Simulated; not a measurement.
The same ligand exchange along the group F, Cl, Br.

Computed with an electronic-structure code on PBE0-D4/def2-TZVP structures; ΔE is electronic, products minus reactants. CCSD(T)/CBS is the MP2 limit (def2-TZVPP, def2-QZVPP) plus CCSD(T) − MP2 in def2-TZVPP, frozen cores. This one scheme is used for every species. DFT in def2-TZVPP. For Br outer-core shells are correlated without core-valence functions, which leaves a few kJ/mol of doubt a bond. Scalar relativity is left out up to krypton. One conformer a species, not always the lowest.

```json
{"reaction": "`CO[SiH](N)F` + silanol → `CO[SiH](N)O[SiH3]` + H–F", "MP2/CBS(def2) (kJ/mol)": "21", "PBE0-D4 (kJ/mol)": "24"}
{"reaction": "`CO[SiH](N)Cl` + silanol → `CO[SiH](N)O[SiH3]` + HCl", "MP2/CBS(def2) (kJ/mol)": "-20", "PBE0-D4 (kJ/mol)": "-18"}
{"reaction": "`CO[SiH](N)Br` + silanol → `CO[SiH](N)O[SiH3]` + HBr", "MP2/CBS(def2) (kJ/mol)": "-21", "PBE0-D4 (kJ/mol)": "-22"}
```

**Question.** Give the CCSD(T)/CBS values in the same order. (Estimate.)

**Answer.** The calculation gave: 22, -25, -28 kJ/mol.

Largest T1 diagnostic: 0.011, for `CO[SiH](N)O[SiH3]`.

Wall times of runs on species here: PBE0-D4/def2-TZVP relaxation (8 runs), 0.65 to 98 s each. They ran on 2 to 4 threads of AMD EPYC 7R13 or Arm Neoverse V1 (where recorded), plus one NVIDIA H100 GPU for 2 of the runs. Some shared hosts and GPUs; development build.
